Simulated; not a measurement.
Reactions of `C[SiH2]C=C(F)F`.

Isolated molecules relaxed with PBE0-D4/def2-TZVP; ΔE leaves out vibrations. CBS: MP2 limit from def2 TZ/QZ plus the TZ coupled-cluster correction, frozen cores. This one scheme is used for every species, atoms too. Functionals use def2-TZVPP. B3LYP here is the variant with VWN-RPA as its local correlation; programs differ in this. No spin–orbit coupling; open shells (•) take unrestricted orbitals. Spin–orbit coupling would lower the free atoms: a little for C, F, Si. Bonds to Ge, Zn are less sure, by a few kJ/mol each and by 10 to 20 or more in all where they break to atoms, as the def2 sets lack core-valence functions. Scalar relativity is left out up to krypton. One conformer a species, not always the lowest.

| reaction | B3LYP-D4 (kJ/mol) | ωB97M-V (kJ/mol) | CCSD/CBS(def2) (kJ/mol) |
| --- | --- | --- | --- |
| `C[SiH2]C=C(F)F` + `B[NH][AlH2]` → `C[SiH2]B[NH][AlH2]` + `C=C(F)F` | 40 | 46 | 43 |
| `C[SiH2]C=C(F)F` + `[AlH2][S][SiH3]` → `C[SiH2]S[SiH3]` + `FC(F)=[CH][AlH2]` | 38 | 39 | 41 |
| `C[SiH2]C=C(F)F` + H₂O → `OC=C(F)F` + `C[SiH3]` | 105 | 111 | 117 |
| `C[SiH2]C=C(F)F` + `[OH][GeH2][SH]` → `C[SiH2][GeH2][SH]` + `OC=C(F)F` | 119 | 128 | 129 |
| `C[SiH2]C=C(F)F` + `OC(O)F` → `C[SiH2]C(O)O` + `FC=C(F)F` | 124 | 132 | 132 |
| `C[SiH2]C=C(F)F` → `C=C(F)F` + `C[SiH]` | 239 | 242 | 241 |
| `C[SiH2]C=C(F)F` → `C[SiH2]/C(F)=C\F` | 48 | 53 | 51 |
| `C[SiH2]C=C(F)F` + `[NH2][ZnH]` → `C[SiH2][NH][ZnH]` + `C=C(F)F` | -57 | -55 | -59 |
| `C[SiH2]C=C(F)F` → 3 C• + 2 F• + 6 H• + Si• | 4612 | 4634 | 4539 |
| `C[SiH2]C=C(F)F` → `C=CC[SiH](F)F` | -365 | -363 | -391 |

Problem. Give the CCSD(T)/CBS values in the same order. (An estimate is asked.)

Solution. Computed: 42, 41, 119, 128, 132, 246, 51, -57, 4611, -386 kJ/mol.

Largest T1 diagnostic: 0.016, for `[NH2][ZnH]`.

Wall-clock times of runs on species here (3 to 14 atoms): PBE0-D4/def2-TZVPP single point (20 runs), 0.2 to 6 s each; B3LYP-D4/def2-TZVPP single point (20 runs), 0.25 to 10 s each; B97M-V/def2-TZVPP single point (15 runs), 0.55 to 18 s each; PBE0-D4/def2-TZVP relaxation (20 runs), 0.8 s to 2.2 min each; CCSD(T)/def2-TZVPP single point (18 runs), 0.3 s to 13 min each; PBE0-D4/def2-TZVP vibrational analysis (15 runs), 0.8 s to 5.9 min each. They ran on 2 to 4 threads of various AMD EPYC, Arm Neoverse and Intel Xeon processors (where recorded). Some hosts were shared, and the program was a development build.
